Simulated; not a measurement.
An input meant for V(S2CMe)3 (C₆H₉S₆V) (charge 0, triplet; scaled by 1.05).

```yaml
crystal:
  periodic: [false, false, false]
  atoms:
    - {symbol: V, position_ang: [0.015998, 0.014569, -0.018872]}
    - {symbol: S, position_ang: [0.037102, 0.325541, 2.508350]}
    - {symbol: C, position_ang: [1.802790, 0.541874, 2.283294]}
    - {symbol: C, position_ang: [2.762304, 0.754100, 3.514578]}
    - {symbol: S, position_ang: [2.444565, 0.450750, 0.612159]}
    - {symbol: H, position_ang: [3.702175, 1.366336, 3.207757]}
    - {symbol: H, position_ang: [2.207033, 1.283253, 4.388481]}
    - {symbol: H, position_ang: [3.127927, -0.284004, 3.904669]}
    - {symbol: S, position_ang: [-2.512032, 0.034620, -0.316187]}
    - {symbol: C, position_ang: [-2.287898, 1.799849, -0.537067]}
    - {symbol: C, position_ang: [-3.520524, 2.759739, -0.740530]}
    - {symbol: S, position_ang: [-0.615958, 2.441541, -0.459449]}
    - {symbol: H, position_ang: [-3.220455, 3.694239, -1.364336]}
    - {symbol: H, position_ang: [-4.402418, 2.201874, -1.253366]}
    - {symbol: H, position_ang: [-3.895654, 3.134831, 0.299741]}
    - {symbol: S, position_ang: [0.318385, -2.513341, -0.029866]}
    - {symbol: C, position_ang: [0.533544, -2.295852, -1.796375]}
    - {symbol: C, position_ang: [0.739046, -3.531308, -2.752127]}
    - {symbol: S, position_ang: [0.448591, -0.626420, -2.444362]}
    - {symbol: H, position_ang: [1.371332, -3.235623, -3.682394]}
    - {symbol: H, position_ang: [1.243898, -4.414263, -2.188798]}
    - {symbol: H, position_ang: [-0.299762, -3.902286, -3.135279]}
basis:
  gaussian: {orbitals: ANO-RCC-VTZP, fitting: {mean_field: def2-universal-jkfit}}
magnetization: {spin_polarized: true, initial_magnetization: 2}
hamiltonian: {xc: {name: B2PLYP}, dispersion: d4}
scf: {lower_state_search: off}
output: {forces: true}
```

```sh
$ dft run in.yaml --threads 8 --pin off --events-out ev --progress --plain --max-ram 19148MiB
```

Shortened log:

```
Error: invalid value for `hamiltonian.dispersion`: no damping is tabulated for this functional; type it, or the functional that lends it
```

Q: Something in this input is off. What?

A: The program holds no damping parameters for this pairing of functional and dispersion term, so they'd have to be typed. The input was rejected before any iteration.

Run time: the run behind this (22 atoms in its input) lasted 0.05 s of wall time on 8 threads of Arm Neoverse N1. The host was shared with other jobs. The program was a development build.
